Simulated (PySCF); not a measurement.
**Correlation energy of Rn (radon, neutral)**

[Rn], closed-shell 1S. All numbers are calculated (PySCF 2.14, scalar relativity through the core potential, in def2-TZVP with the def2 core potential (60 electrons)). Frozen: 5s2 5p6 5d10; 8 electrons correlated.

MP2 pair energies summed by pair of shells (mhartree):

```csv
pair,energy,share (%)
6p-6p,-93.63,72.9
6s-6p,-29.76,23.2
6s-6s,-5.07,3.9
```

Total MP2 correlation energy: -128.46 mhartree.

Same-spin part -31.80 and opposite-spin part -96.67 mhartree; SCS-MP2 scales them by 1/3 and 6/5 to -126.60 mhartree.

| level | correlation energy (mhartree) |
| --- | --- |
| CCSD | -142.17 |
| (T) | -4.18 |
| CCSD(T) | -146.35 |

Diagnostics: T1 = 0.0037, D1 = 0.0082, largest double amplitude 0.043.

Q: Is a single reference adequate?

A: Yes, within this model without spin-orbit coupling: T1 lies below 0.03 and no double amplitude reaches 0.07.

Of two timed runs behind this, the shorter took 0.04 s of wall time and the longer 0.33 s, on one thread of Arm Neoverse V2. The hosts were shared, so the times are rough. Work shared with other runs, such as the integrals, isn't counted.
